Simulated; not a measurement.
Po63+, 21 electrons, occupied as [Ar] 3d3 (the NIST ground configuration). Method: scalar-relativistic Kohn-Sham, r2SCAN, spin-polarised, spherical densities, finite nucleus; open shells are filled with parallel spins first (spin-orbit coupling, left out, can overturn this in heavy ions); meta-GGA in the generalised Kohn-Sham scheme; Fermi nuclear charge, rms radius 5.5628 fm; computed with a radial shooting solver on a logarithmic mesh with Libxc functionals.

Normalised radial functions P(r) = r R(r), r in bohr:

r	3s down
0.0005973	0.3180
0.0008493	0.4102
0.001208	0.5230
0.001717	0.6558
0.002442	0.8028
0.003472	0.9476
0.004897	1.0556
0.006963	1.0756
0.009901	0.9217
0.01408	0.5032
0.02002	-0.2161
0.02846	-1.0940
0.04047	-1.6781
0.05755	-1.2955
0.08183	0.3380
0.1164	2.2806
0.1641	2.8025
0.2334	1.6384
0.3318	0.4208
0.4718	0.0369
0.6709	0.0007
0.954	0.0000

3s down: eigenvalue -8180.7 eV, 2 radial nodes at r = 0.0182, 0.0772 bohr, <r> = 0.161 bohr, 90 % of the charge inside 0.234 bohr.

Time and hardware: the calculation behind this took 0.13 s of wall time on one thread (processor not recorded).
